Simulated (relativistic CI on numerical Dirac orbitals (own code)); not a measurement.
What each ingredient does to the levels of Md57+

Base calculation: Dirac-Coulomb-Breit CI, separate exchange-only KLI orbitals for each configuration, QED by a radiative potential, unscaled Slater integrals.

Configuration list (outside the closed core [Ar] 3d10): 4s²4p⁶4d⁸, 4s²4p⁶4d⁷4f, 4s²4p⁵4d⁹, 4s²4p⁵4d⁸4f, 4s4p⁶4d⁹, 4s4p⁶4d⁸4f, 4s²4p⁶4d⁷5s, 4s²4p⁶4d⁶4f5s, 4s²4p⁶4d⁷5p, 4s²4p⁵4d⁸5s, 4s²4p⁶4d⁷5f, 4s²4p⁶4d⁶5s5p, 4p⁶4d⁹4f, 4s²4p⁶4d⁷6p, 4s4p⁶4d⁸5p, 4p⁶4d⁹5p, 4p⁶4d¹⁰, 4p⁵4d¹⁰4f, 4p⁶4d⁹5s, 4p⁵4d¹⁰5s, 4p⁵4d⁹4f5s. Double excitations out of closed p, d and f shells are left out; levels of such configurations are missing from the list, as are those of other unlisted configurations, and high levels can miss mixing partners.

Variants: (1) valence Slater integrals scaled by 0.9; (2) only the first configuration; (3) one mean potential for all configurations. Shifts of the energy above 4s²4p⁶4d⁸ ³F4, in eV, for the lowest level and the first level of each name with at least 55 % of one term (blank where a level changes its place among those of its configuration and J or its character, or is not in the variant):

| Level | Base | Δ(1) | Δ(2) | Δ(3) |
| --- | --- | --- | --- | --- |
| 4s²4p⁶4d⁸ ³F4 | 0.000 | 0.000 | 0.000 | 0.000 |
| 4s²4p⁶4d⁸ ³F3 | 88.353 | +0.117 | -0.337 | +0.006 |
| 4s²4p⁶4d⁸ ³P1 | 97.396 | -0.770 | -0.521 | +0.004 |
| 4s²4p⁶4d⁸ ¹G4 | 97.560 | -0.833 | -0.197 | +0.004 |
| 4s²4p⁶4d⁸ ³F2 | 181.508 | -0.236 | -0.680 | +0.010 |
| 4s²4p⁶4d⁷4f ³D°1 | 330.047 | +0.161 |  | -0.241 |
| 4s²4p⁶4d⁷4f ³P°0 | 337.169 | -0.550 |  | -0.239 |
| 4s²4p⁶4d⁷4f ⁵D°0 | 413.474 | +0.709 |  | -0.250 |

At this charge energies of transitions that change n are usually good to better than 1 %, and those within a shell (Δn = 0) to a few per cent.

Ionisation energy from the two ground configurations alone: base 3674.24 eV. The NIST ASD value (theoretical) is 3675 eV.

LS names give the leading component of a level, which can be under half, so a name can repeat, a term be missing and a line seem to break the LS rules.

Run times: 4 timed runs behind this took 0.09 to 4.5 s of wall time each, on one thread of Intel Xeon Platinum 8259CL (Skylake/Cascade Lake). The hosts were shared with other jobs.
